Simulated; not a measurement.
Reactions of `C[SiH2][SiH2]F`.

Isolated molecules relaxed with PBE0-D4/def2-TZVP; ΔE leaves out vibrations. CBS: MP2 limit from def2 TZ/QZ plus the TZ coupled-cluster correction, frozen cores. This one scheme is used for every species. Functionals use def2-TZVPP. For Ga outer-core shells are correlated without core-valence functions, which leaves a few kJ/mol of doubt a bond. Scalar relativity is left out up to krypton. One conformer a species, not always the lowest.

```tsv
reaction	ωB97X-V (kJ/mol)	PBE-D4 (kJ/mol)	HF/CBS(def2) (kJ/mol)	B2PLYP (kJ/mol)	CCSD(T)/CBS(def2) (kJ/mol)
`C[SiH2][SiH2]F` + `[SH][GaH2]` → `C[SiH2][S][GaH2]` + `F[SiH3]`	-69	-60	-77	-72	-76
`C[SiH2][SiH2]F` + `FC[NH][ZnH]` → `C[SiH2][NH][ZnH]` + `FC[SiH2]F`	-77	-61	-93	-83	-87
`C[SiH2][SiH2]F` + `O[SiH3]` → `F[SiH2]O[SiH3]` + `C[SiH3]`	-137	-113	-171	-146	-141
`C[SiH2][SiH2]F` + `O=C=N[SiH](F)Cl` → `O=C=N[SiH2]F` + `C[SiH2][SiH](F)Cl`	-4	-4	-4	-4	-4
`C[SiH2][SiH2]F` + `CN[SiH2]O` → `CN([SiH2]O)[SiH2]F` + `C[SiH3]`	-86	-70	-96	-89	-92
`C[SiH2][SiH2]F` + `[SiH3]P` → `F[SiH2]P[SiH3]` + `C[SiH3]`	-33	-30	-33	-34	-37
`C[SiH2][SiH2]F` + `O[SiH2]O[SiH2][SiH3]` → `F[SiH2]O[SiH2][SiH3]` + `C[SiH2][SiH2]O`	2	2	1	1	1
`C[SiH2][SiH2]F` + `O[SiH2][Si](F)(Cl)Cl` → `C[SiH](F)[SiH2]F` + `O[SiH2][SiH](Cl)Cl`	12	13	8	11	11
`C[SiH2][SiH2]F` + `[SiH3]C1(Cl)C=C1` → `C[SiH2][SiH](F)[SiH3]` + `ClC1C=C1`	-7	-17	0	-2	-2
`C[SiH2][SiH2]F` + `O[SiH2]N[SiH2][SiH3]` → `O[SiH2][SiH2][SiH2]F` + `CN[SiH2][SiH3]`	153	138	163	158	161
```

Largest T1 diagnostic: 0.015, for `O=C=N[SiH2]F`.

Wall-clock times of runs on species here (5 to 14 atoms): PBE-D4/def2-TZVPP single point (29 runs), 0.65 to 5.5 s each on 2 to 4 threads, plus one NVIDIA H100 GPU for 3 of the runs; PBE0-D4/def2-TZVP vibrational analysis (21 runs), 7.5 s to 3.6 min each on 2 to 4 threads, plus one NVIDIA H100 GPU for 2 of the runs. They ran on various AMD EPYC, Arm Neoverse and Intel Xeon processors (where recorded). Some hosts and some GPUs were shared, so the times are rough. The program was a development build.
